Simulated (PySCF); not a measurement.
Here is a job for PySCF.
```python
from pyscf import gto, scf, cc

mol = gto.M(
    atom='''
C     0.10210539    0.67520826    0.00485216
C     1.34731481    1.04507097    0.01187153
Cl   -0.73486159   -0.75123729   -0.00767688
H     2.19266263    0.35806744    0.01041576
H     1.60346329    2.09129104    0.01974902
''',
    basis='6-31g*',
    spin=1,
    verbose=4,
)

mf = scf.UHF(mol)
mf.kernel()

mycc = cc.CCSD(mf)
mycc.diis_space = 3
mycc.kernel()
et = mycc.ccsd_t()
print('E(CCSD(T)) = %.10f' % (mycc.e_tot + et))
mf.analyze()
```

Question: What is the computed total energy (CCSD(T)/6-31G* run with PySCF)?

Answer: -536.696346 Ha

Question: What is the computed coupled-cluster correlation energy (without the perturbative part) (CCSD(T)/6-31G*)?

Answer: -0.3940 Eh

Question: Estimate the SCF-reference <S^2> that CCSD(T)/6-31G* returns for this input.

Answer: 0.954

These values belong to the state on which the SCF converged, which isn't shown to be the lowest.
